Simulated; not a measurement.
## Ligand exchange: CF4 + Si(CH3)3(OH) → CHF3O + Si(CH3)3F

Species: CF4 (tetrafluoromethane) `FC(F)(F)F`, singlet; Si(CH3)3(OH), singlet; CHF3O `OC(F)(F)F`, singlet; Si(CH3)3F (trimethylsilyl fluoride), singlet. The partners trade F for OH: C–F and Si–OH bonds give way to C–OH and Si–F.

Shapes, held fixed at every level: PBE0-D4/def2-TZVP. Flexible molecules stand in one conformer, not always the lowest. Programs: an electronic-structure code. The zero-point and thermal change to 298 K, harmonic and unscaled (PBE0-D4/def2-TZVP), is +1.7 kJ/mol.

Estimate ΔH(298 K) of this reaction.

The highest level, CCSD(T)/CBS estimate, gives ΔH(298 K) = -57.7 kJ/mol; the levels span -61.9 to -55.0. The column of differences is taken from that level and isn't an error. No measured value is set beside it here. The CBS estimate extrapolates MP2 from def2-TZVPP and def2-QZVPP and adds CCSD(T) − MP2 in the triple-zeta set, cores frozen.

| level | kind | ΔH(298 K) (kJ/mol) | less CCSD(T)/CBS estimate |
| --- | --- | --- | --- |
| HF/def2-SVP | Hartree–Fock | -61.9 | -4.2 |
| PBE-D4/def2-TZVPP | GGA | -55.2 | +2.5 |
| B3LYP-D4/def2-TZVPP | global hybrid | -57.5 | +0.2 |
| MP2/def2-SVP | perturbation theory | -56.3 | +1.4 |
| MP2/def2-TZVPP | perturbation theory | -55.0 | +2.7 |
| CCSD/def2-SVP | coupled cluster or CI | -57.5 | +0.2 |
| CCSD/def2-TZVPP | coupled cluster or CI | -55.9 | +1.8 |
| CCSD(T)/CBS estimate | coupled cluster or CI | -57.7 | 0.0 |

Time and hardware: 16 of the runs behind this (inputs of 5 to 15 atoms) took 1.4 s to 4.2 min of wall time each (median 12 s), on 2 to 4 threads of AMD EPYC 7B13 (where recorded), plus one NVIDIA H100 GPU for 2 of the runs. Some hosts and some GPUs were shared, and the program was a development build.
